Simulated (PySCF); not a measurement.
CH7InO2, neutral, multiplicity 1. Atoms are numbered in the order given.

```xyz
11

In    -0.7032    -0.0415    -0.2324
H     -1.4541    -0.9305     1.0577
H     -0.8835    -0.1302    -1.9621
O      0.1041     1.7113     0.4967
H      0.3404     2.2910    -0.2522
C      2.3782    -0.3686     0.9021
O      1.4990    -1.0172    -0.0347
H      2.3175    -0.8320     1.9099
H      2.0097     0.6761     0.9658
H      3.4272    -0.3970     0.5385
H      1.6040    -1.9839     0.0236
```
Charge 0, spin multiplicity 1.

Geometry: PBE-D3(BJ)/def2-SVP. The structure was generated by enumeration; whether it is a known compound was not checked. The def2 effective core potentials stand for the cores of In; spin–orbit coupling is left out.

These are PySCF with PBE-D3(BJ)/def2-SVP values and carry that method's errors.

Frequencies are harmonic and unscaled.

```
mode  ν (cm⁻¹)  IR (km/mol)  moving atoms (share of kinetic energy)
----  --------  -----------  --------------------------------------
1           67          1.0                  O 44 %, H 31 %, C 22 %
2          141          7.6                 O 43 %, H 38 %, In 12 %
3          168         27.9                  O 42 %, H 31 %, C 26 %
4          199         21.7         H 47 %, O 22 %, C 19 %, In 12 %
5          251         13.8                          O 63 %, H 29 %
6          301         19.7                                  H 93 %
7          359          2.6                                  H 93 %
8          371         80.9                                  H 93 %
9          419        131.1                           H 90 %, O 9 %
10         518        144.7                 O 54 %, H 32 %, In 13 %
11         552         99.0                          H 88 %, O 10 %
12         562         47.8                          H 77 %, O 22 %
13         785         69.7                                  H 92 %
14        1020         89.2                          C 49 %, O 45 %
15        1051         45.2                                  H 93 %
16        1140          1.6                          H 79 %, C 17 %
17        1294         15.7                   H 75 %, C 16 %, O 9 %
18        1407          3.6                                  H 92 %
19        1431          7.5                                  H 95 %
20        1448          4.6                                  H 96 %
21        1719        127.1                                 H 100 %
22        1740        231.4                                  H 99 %
23        2941         86.5                                  H 98 %
24        3040         29.9                          H 90 %, C 10 %
25        3057          7.7                          H 90 %, C 10 %
26        3713         19.8                                  H 94 %
27        3723         57.0                                  H 94 %
```
